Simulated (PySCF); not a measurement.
A structure optimised at PBE-D3(BJ)/def2-SVP, used in a PySCF frequency run:

```
O
C 1 1.4021
H 2 1.1109 1 110.44
H 2 1.1109 3 108.48 1 121.17
H 2 1.1109 3 108.48 4 117.66
Hf 1 1.8955 3 149.82 2 -180.00
H 6 1.8690 1 107.09 3 -59.36
H 6 1.8690 7 111.75 1 116.97
H 6 1.8690 7 111.75 1 -116.97
```

Task: Write its SMILES, formula and point group.

Result: C[O][HfH3], CH₆HfO, C3 as printed (C3v once the small leftover twist from the exactly staggered form is removed)

Task: What are its rotational constants (standard atomic weights)?

Result: 39.092, 2.4430, 2.4430 GHz
